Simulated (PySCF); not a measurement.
Members of one series of related molecules.

All values: CAM-B3LYP/def2-SVPD (PySCF) at GFN2-xTB geometries, gas phase, one conformer each. Core orbitals are frozen in the response; Δα² is half the sum of the squared differences of the principal polarisabilities.

**Question.** Rank by dipole moment, highest first.
A. `[CH3:1][C@@H:2]1[SiH2:3][CH2:4][Si@@H:5]1[CH3:6]` with C1–C2–Si3–C4 -132°, C2–Si3–C4–Si5 9°, Si3–C4–Si5–C6 106°, C1–C2–Si5–C4 132°
B. `[CH3:1][C@@H:2]1[SiH2:3][CH2:4][Si@H:5]1[CH2:6][Cl:7]` with C4–Si5–C6–Cl7 -74°
C. `[CH3:1][Si@@H:2]1[SiH2:3][CH2:4][Si@@H:5]1[CH2:6][Cl:7]` with C4–Si5–C6–Cl7 -167°, C1–Si2–Si3–C4 -123°, Si2–Si3–C4–Si5 8°, Si3–C4–Si5–C6 104°, C1–Si2–Si5–C4 124°
D. `[O:1]=[CH:2][C@@H:3]1[SiH2:4][CH2:5][Si@@H:6]1[CH2:7][Cl:8]` with O1–C2–C3–Si4 36°, C5–Si6–C7–Cl8 -172°

**Answer.** D (2.96 D), B (1.93 D), C (1.48 D), A (0.47 D).

All values together:

```tsv
SMILES	change	formula	μ (D)	HOMO (eV)	LUMO (eV)	α (Å³)	Δα (Å³)	electrons	α per electron (Å³)
C[C@@H]1[SiH2]C[Si@H]1CCl	parent	C4H11ClSi2	1.93	-8.72	0.67	16.58	5.44	80	0.207
C[C@@H]1[SiH2]C[Si@H]1[SiH2]Cl	C replaced by Si	C3H11ClSi3	1.79	-8.65	0.11	19.10	6.93	88	0.217
O=C[C@@H]1[SiH2]C[Si@@H]1CCl	CH2 replaced by C=O	C4H9ClOSi2	2.96	-8.80	0.30	16.46	4.34	86	0.191
C[Si@@H]1[SiH2]C[Si@@H]1CCl	C replaced by Si	C3H11ClSi3	1.48	-8.68	0.17	19.63	5.44	88	0.223
C[C@@H]1[SiH2]C[Si@@H]1C	terminal Cl group replaced by H	C4H12Si2	0.47	-8.66	0.95	14.54	3.12	64	0.227
```

Conformers: `[CH3:1][C@@H:2]1[SiH2:3][CH2:4][Si@H:5]1[CH2:6][Cl:7]` with C4–Si5–C6–Cl7 -74°; `[CH3:1][C@@H:2]1[SiH2:3][CH2:4][Si@H:5]1[SiH2:6][Cl:7]` with C4–Si5–Si6–Cl7 -93°, C1–C2–Si3–C4 -128°, C2–Si3–C4–Si5 6°, Si3–C4–Si5–Si6 -122°, C1–C2–Si5–C4 128°; `[O:1]=[CH:2][C@@H:3]1[SiH2:4][CH2:5][Si@@H:6]1[CH2:7][Cl:8]` with O1–C2–C3–Si4 36°, C5–Si6–C7–Cl8 -172°; `[CH3:1][Si@@H:2]1[SiH2:3][CH2:4][Si@@H:5]1[CH2:6][Cl:7]` with C4–Si5–C6–Cl7 -167°, C1–Si2–Si3–C4 -123°, Si2–Si3–C4–Si5 8°, Si3–C4–Si5–C6 104°, C1–Si2–Si5–C4 124°; `[CH3:1][C@@H:2]1[SiH2:3][CH2:4][Si@@H:5]1[CH3:6]` with C1–C2–Si3–C4 -132°, C2–Si3–C4–Si5 9°, Si3–C4–Si5–C6 106°, C1–C2–Si5–C4 132°.

**Question.** Give the shifts from the parent, `C[C@@H]1[SiH2]C[Si@H]1CCl`.

**Answer.** 
```
                        SMILES  change in μ (D)  change in HOMO (eV)  change in LUMO (eV)  change in mean α (Å³)
C[C@@H]1[SiH2]C[Si@H]1[SiH2]Cl            -0.14                +0.07                -0.56                  +2.52
  O=C[C@@H]1[SiH2]C[Si@@H]1CCl            +1.03                -0.08                -0.37                  -0.12
   C[Si@@H]1[SiH2]C[Si@@H]1CCl            -0.45                +0.04                -0.50                  +3.05
      C[C@@H]1[SiH2]C[Si@@H]1C            -1.46                +0.06                +0.28                  -2.04
```

Timing: 5 timed runs behind this (TDDFT CAM-B3LYP/def2-SVPD; inputs of 17 to 18 atoms) needed 93 s to 2.4 min of wall time each (median 2.1 min), on one thread of Arm Neoverse N1. The hosts were shared with other jobs, which can slow a run.
